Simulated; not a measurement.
An input meant for Hf(C5H4Me)Me3 (C9H16Hf) (charge 0, singlet).

```yaml
crystal:
  periodic: [false, false, false]
  atoms:
    - {symbol: Hf, position_ang: [-0.323305, 0.774837, -1.408429]}
    - {symbol: C, position_ang: [0.702928, -1.685490, 3.537707]}
    - {symbol: C, position_ang: [1.982111, -4.722557, 3.626212]}
    - {symbol: C, position_ang: [2.311004, 1.005325, 3.508406]}
    - {symbol: C, position_ang: [0.265176, 3.375244, 3.485298]}
    - {symbol: C, position_ang: [-2.610311, 2.169174, 3.482559]}
    - {symbol: C, position_ang: [-2.341183, -0.952513, 3.505781]}
    - {symbol: H, position_ang: [0.457688, -6.354977, 2.694084]}
    - {symbol: H, position_ang: [2.443124, -5.381795, 5.917208]}
    - {symbol: H, position_ang: [4.072314, -4.850970, 2.408479]}
    - {symbol: H, position_ang: [4.702403, 1.202935, 3.510188]}
    - {symbol: H, position_ang: [0.812547, 5.711503, 3.416646]}
    - {symbol: H, position_ang: [-4.661272, 3.412785, 3.427207]}
    - {symbol: H, position_ang: [-4.151780, -2.528067, 3.496567]}
    - {symbol: C, position_ang: [4.188367, 0.735158, -3.338335]}
    - {symbol: H, position_ang: [5.578539, -1.153504, -2.692919]}
    - {symbol: H, position_ang: [5.470960, 2.750572, -2.874382]}
    - {symbol: H, position_ang: [3.917871, 0.614037, -5.762102]}
    - {symbol: C, position_ang: [-2.566748, 4.626486, -3.452946]}
    - {symbol: H, position_ang: [-2.245264, 4.461682, -5.867680]}
    - {symbol: H, position_ang: [-1.716195, 6.800862, -2.772902]}
    - {symbol: H, position_ang: [-4.970037, 4.652875, -3.067412]}
    - {symbol: C, position_ang: [-2.538725, -3.145146, -3.358465]}
    - {symbol: H, position_ang: [-4.922293, -3.297703, -2.895812]}
    - {symbol: H, position_ang: [-1.554497, -5.283676, -2.744272]}
    - {symbol: H, position_ang: [-2.303377, -2.937077, -5.780686]}
basis:
  gaussian: {orbitals: def2-mTZVP}
hamiltonian: {xc: {name: HF}}
correlation: {method: mp2, electrons: all}
scf: {omitted_lower_state_checks: [starts]}
output: {forces: true}
```

```sh
$ dft run in.yaml --threads 2 --pin off --events-out ev --progress --plain --max-ram 32768MiB --backend cuda --devices 0, --max-vram 18GiB
```

Output, abridged:

```
Functional definition: HF
2552 factors; integrals over basis functions are off by at most 4.7e-4 eV
mean field evaluation 1: about -10642.2341 eV, gradient 6.9e1 eV
mean field evaluation 2: about -10642.3402 eV, gradient 6.9e1 eV
mean field evaluation 4: about -10630.8855 eV, gradient 1.2e2 eV
mean field evaluation 8: about -10644.7271 eV, gradient 6.7e1 eV
mean field evaluation 16: about -10682.5891 eV, gradient 4.9e0 eV
mean field evaluation 32: about -10683.1303 eV, gradient 1.4e-3 eV
mean field -10683.13027235 eV, -392.5977962233 hartree, gradient 5.4e-6 eV, S^2 0.000000; 0 other end points of the search recorded, 0 dependent functions left out; unrestricted orbitals would lower it
mean field evaluation 64: about -10734.2989 eV, gradient 2.3e0 eV
unrestricted determinant -10734.37421073 eV, -394.4809762241 hartree, S^2 17.0639
reference -10683.13027235 eV, -392.5977962233 hartree; 41, 41 occupied and 214, 214 virtual orbitals, 2552 factors
second order -59.90071342 eV of doubles, -0.00000000 eV of singles
Total energy: -10743.03098577 eV, -394.7991068393 hartree
Atom 0 at    -0.323305     0.774837    -1.408429 Å, force     1.891227    -0.330716    -0.058677 eV/Å
Atom 1 at     0.702928    -1.685490     3.537707 Å, force     0.664436    -1.239060     0.147731 eV/Å
Atom 2 at     1.982111    -4.722557     3.626212 Å, force     1.448198    -0.344387     0.107946 eV/Å
Atom 3 at     2.311004     1.005325     3.508406 Å, force     1.810960     0.265086    -0.083618 eV/Å
Atom 4 at     0.265176     3.375244     3.485298 Å, force     0.385742     1.365242    -0.045008 eV/Å
Atom 5 at    -2.610311     2.169174     3.482559 Å, force    -1.263870     0.548697    -0.090839 eV/Å
Atom 6 at    -2.341183    -0.952513     3.505781 Å, force    -1.625301    -1.106796     0.016555 eV/Å
Atom 7 at     0.457688    -6.354977     2.694084 Å, force     0.293852     0.521258     0.236485 eV/Å
Atom 8 at     2.443124    -5.381795     5.917208 Å, force    -0.229887     0.690327    -1.668196 eV/Å
Atom 9 at     4.072314    -4.850970     2.408479 Å, force    -2.090540     0.181158     1.503790 eV/Å
Atom 10 at     4.702403     1.202935     3.510188 Å, force    -2.036733    -0.094243    -0.006674 eV/Å
Atom 11 at     0.812547     5.711503     3.416646 Å, force    -0.284458    -1.646060     0.053162 eV/Å
Atom 12 at    -4.661272     3.412785     3.427207 Å, force     1.387476    -0.949666     0.040171 eV/Å
Atom 13 at    -4.151780    -2.528067     3.496567 Å, force     1.571652     1.510232    -0.046790 eV/Å
Atom 14 at     4.188367     0.735158    -3.338335 Å, force    -0.239950    -0.948025     0.593159 eV/Å
Atom 15 at     5.578539    -1.153504    -2.692919 Å, force    -1.425811     2.790494    -1.273590 eV/Å
Atom 16 at     5.470960     2.750572    -2.874382 Å, force    -0.496907    -1.597628    -0.403836 eV/Å
Atom 17 at     3.917871     0.614037    -5.762102 Å, force     0.683799    -0.084142     1.493705 eV/Å
Atom 18 at    -2.566748     4.626486    -3.452946 Å, force    -0.661500     1.585387    -0.466669 eV/Å
Atom 19 at    -2.245264     4.461682    -5.867680 Å, force    -0.250676     0.253442     0.978336 eV/Å
Atom 20 at    -1.716195     6.800862    -2.772902 Å, force    -0.769331    -1.168708    -0.592481 eV/Å
Atom 21 at    -4.970037     4.652875    -3.067412 Å, force     1.372000     0.177310    -0.303643 eV/Å
Atom 22 at    -2.538725    -3.145146    -3.358465 Å, force    -2.063366    -0.327371    -2.196096 eV/Å
Atom 23 at    -4.922293    -3.297703    -2.895812 Å, force     2.263215     0.327730    -0.687709 eV/Å
Atom 24 at    -1.554497    -5.283676    -2.744272 Å, force     0.198643    -0.214425     0.144042 eV/Å
Atom 25 at    -2.303377    -2.937077    -5.780686 Å, force    -0.532870    -0.165134     2.608743 eV/Å
Dipole moment:    -0.173030   -12.772617     5.425001 e Å
Checks for a lower state left out: starts
```

Problem. What is wrong with this run?

Solution. The geometry is stretched to more than twice its size. Self-consistency was reached. The result belongs to that input, not to the species as meant. The restricted singlet (for correlated methods, its reference) is unstable: a solution with broken spin symmetry lies lower.

The run behind this (26 atoms in its input) took 90 s (wall time) on one NVIDIA H100 GPU, with 2 threads of AMD EPYC 7R13. The host and GPU were shared, so the time is rough. The program was a development build.
